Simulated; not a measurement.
`C[SiH2][Zn][F]` + silanol → `[F][Zn][O][SiH3]` + `C[SiH3]` at 500 K and 1 bar (cleavage of the Zn–Si bond).

Isolated molecules relaxed with PBE0-D4/def2-TZVP; ΔE leaves out vibrations. CCSD(T)/CBS is the MP2 limit (def2-TZVPP, def2-QZVPP) plus CCSD(T) − MP2 in def2-TZVPP, frozen cores. This one scheme is used for every species. Scalar relativity is left out up to krypton. Each species was taken in one conformer, which may not be the lowest.

```tsv
species	CCSD(T)/CBS energy (Eh)	H − E (kJ/mol)	S (J/(mol·K))
`C[SiH2][Zn][F]`	-2208.36076	190.9	408.8
`O[SiH3]`	-366.69042	127.5	292.9
`[F][Zn][O][SiH3]`	-2244.31866	121.2	400.6
`C[SiH3]`	-330.73916	189.7	296.8
```

H − E and S are ideal-gas, rigid-rotor, harmonic terms from PBE0-D4/def2-TZVP, for one conformer and one mirror image of each species. 1 Eh = 2625.50 kJ/mol, R = 8.31446 J/(mol·K).

Question: By hand: ΔE, ΔH, ΔS and ΔG.

Answer: ΔE = (-2244.31866) + (-330.73916) − (-2208.36076) − (-366.69042) = -0.00664 Eh = -17.4 kJ/mol. Δ(H − E) = 121.2 + 189.7 − 190.9 − 127.5 = -7.5, so ΔH = -24.9 kJ/mol. ΔS = 400.6 + 296.8 − 408.8 − 292.9 = -4.3 J/(mol·K). ΔG = -24.9 − 500 × (-4.3)/1000 = -22.8 kJ/mol.

Question: By hand: the equilibrium constant, and the temperature at which ΔG would vanish if ΔH and ΔS stayed fixed.

Answer: log₁₀ K = −ΔG/(RT ln 10) = 2.4. ΔG = 0 at ΔH/ΔS = 5791 K, far beyond where these terms or the molecules hold.

The number of gas molecules stays the same, so ΔS is small and ΔH decides. A doubt of 5 kJ/mol in ΔE shifts log₁₀ K by 0.5 here. Other conformers and mirror images would add mixing entropy, several J/(mol·K) or more a flexible species. Modes under 60 cm⁻¹, often nearly free rotors, make the harmonic entropy too high. These are equilibria of isolated gas molecules and say nothing of rates. Largest T1 diagnostic: 0.017 (customary marks: 0.02 for closed shells, 0.045 for open ones).

Wall-clock times of runs on species here (6 to 9 atoms): PBE0-D4/def2-TZVPP single point (4 runs), 0.7 to 2.9 s each on 2 to 4 threads; MP2/def2-QZVPP single point, 4.3 s on 2 threads; CCSD(T)/def2-TZVPP single point (2 runs), 3.9 to 5.5 s each on 2 to 4 threads; PBE0-D4/def2-TZVP relaxation (4 runs), 2.9 to 35 s each on 2 to 4 threads; PBE0-D4/def2-TZVP vibrational analysis (4 runs), 18 to 75 s each on 2 to 4 threads. They ran on AMD EPYC 9R45 or Arm Neoverse V2 (where recorded). Some hosts were shared, so the times are rough. The program was a development build.
